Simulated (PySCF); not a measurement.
C₄H₁₃N₂Si, charge +1, singlet, at a GFN2-xTB geometry (a state made from the parent by changing its charge). Base run: HF/STO-3G run with PySCF.

Input for PySCF:
```python
from pyscf import gto, scf

mol = gto.M(
    atom='''
C     1.61334050   -1.27671137    0.79868427
N     1.47161817   -0.05566807    0.01608865
C     2.71427400    0.32250311   -0.64415659
Si    0.04592144    0.80795579   -0.19279041
N    -1.46903040    0.10119801   -0.02695278
C    -1.76083414   -1.31833640   -0.17946683
C    -2.64667289    0.86689119    0.36034922
H     0.70457595   -1.49434475    1.35229669
H     1.85157919   -2.12169857    0.15053243
H     2.43191909   -1.15227728    1.50896601
H     3.01117216   -0.45500019   -1.34997237
H     2.60504527    1.25889054   -1.18484993
H     3.50655244    0.43519622    0.09668697
H     0.12543545    2.20694935   -0.52661132
H    -2.57925454   -1.43998717   -0.89041271
H    -0.89510681   -1.85791296   -0.55239757
H    -2.07163929   -1.75010541    0.77333825
H    -2.42387508    1.92867249    0.42424943
H    -3.00706896    0.52719303    1.33274607
H    -3.44099423    0.71825488   -0.37191775
''',
    basis='sto-3g',
    charge=1,
    verbose=4,
)

mf = scf.RHF(mol)
mf.kernel()
mf.analyze()
```

Each row names what was changed in the base input (with any setting that the change needs).

```csv
change,ΔE vs base (µEh),SCF cycles
base,0.0,9
conv_tol = 1e-11,0.0,10
conv_tol_grad = 1e-3,0.0,9
damp = 0.5; diis_start_cycle = 5,0.0,11
solver = newton,0.0,-
conv_tol = 1e-4,0.4,5
diis_space = 12,0.0,9
diis_space = 2,0.0,12
init_guess = huckel,0.0,10
level_shift = 0.1 (with mf.max_cycle = 100),0.0,10
init_guess = sap,0.0,9
conv_tol = 1e-7,0.0,8
level_shift = 1.0 (with mf.max_cycle = 100),0.0,21
```
